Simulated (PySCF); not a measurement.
# Structure from NMR data

An unknown has the formula C$_{5}$H$_{8}$FN. Its calculated NMR data are:

$^{1}$H NMR (500 MHz, computed): δ 5.76 (m, 1H), 3.75 (s, 3H), 2.85 (m, 1H), 2.57 (m, 1H), 2.30 (m, 1H), 2.18 (m, 1H).

$^{13}$C{$^{1}$H} NMR (computed): δ 170.2, 93.8, 43.9, 31.6, 24.8.

Isolated molecule, one averaged value for each set of equivalent atoms, one computed conformer, non-relativistic. Structure optimised with GFN2-xTB; shieldings: GIAO PBE0/pcSseg-1; PySCF 2.14.

Referencing at the same level of theory: TMS for $^{1}$H (31.72 ppm) and $^{13}$C (186.93 ppm).

Task: Which of these isomers gave the spectra?
A. CN1C=C(F)CC1
B. C/N=C(C)/C=C/F
C. [H]/N=C\[C@@H]1CC[C@H]1F
D. C/N=C1/CC[C@@H]1F
E. C=NC(=C)CCF

Result: D. 

The formula gives 2 degrees of unsaturation (1 ring in the answer). 5 carbon signals for 5 carbons: no two carbons are equivalent. Carbon types of the structure: 1 × C, 1 × CH, 2 × CH2, 1 × CH3, which accounts for all hydrogens. δC 170.2: C=N carbon. δC 93.8: sp3 CH bonded to F; pulled downfield by the heteroatom. δC 43.9: methyl carbon bonded to N; the inductive effect lowers its shielding. δH 5.76: hydrogen on an sp3 CH bonded to F; its carbon carries F, which withdraws density. δH 3.75: hydrogen on a methyl carbon bonded to N; its carbon carries N, which withdraws density.

The others: [H]/N=C\[C@@H]1CC[C@H]1F would give 7 signals for carbon-bound and other non-exchanging H, not 6; CN1C=C(F)CC1 would give 4 signals for carbon-bound and other non-exchanging H, not 6; C=NC(=C)CCF has carbons computed at 163.7, 150.6, 98.8, 87.9, 43.1, with a different DEPT pattern; C/N=C(C)/C=C/F would give 4 signals for carbon-bound and other non-exchanging H, not 6.

Splittings by $^{19}$F in the carbon and heteronuclear signals aren't shown, as no couplings were computed. Shifts are as computed. Against solution values, carbons near 30 ppm lie about +3 ppm off and those near 130 ppm about +5 ppm (rms about the fit 2.1 ppm; single classes can miss by 10 ppm). Of 1328 compounds with measured shifts, 309 miss one by over three times the rms of a fit or turn the order of signals round; such compounds aren't used in these exercises. Signals without a measured value on file couldn't be tested in this way; 1H shifts scatter by 0.2 ppm about their fit, and single ones miss by 0.5 ppm. No couplings were computed; multiplicities are counted from neighbouring protons, with m where these are inequivalent, close in shift, in a saturated or five-membered ring or joined by F or P, and br s for small geminal =CH2 splittings.

Timing: 5 timed runs behind this (PBE0/pcSseg-1 NMR shielding; inputs of 15 atoms) took 14 to 66 s of wall time each (median 16 s), on one thread of various AMD EPYC and Arm Neoverse processors (where recorded). Some hosts were shared with other jobs.
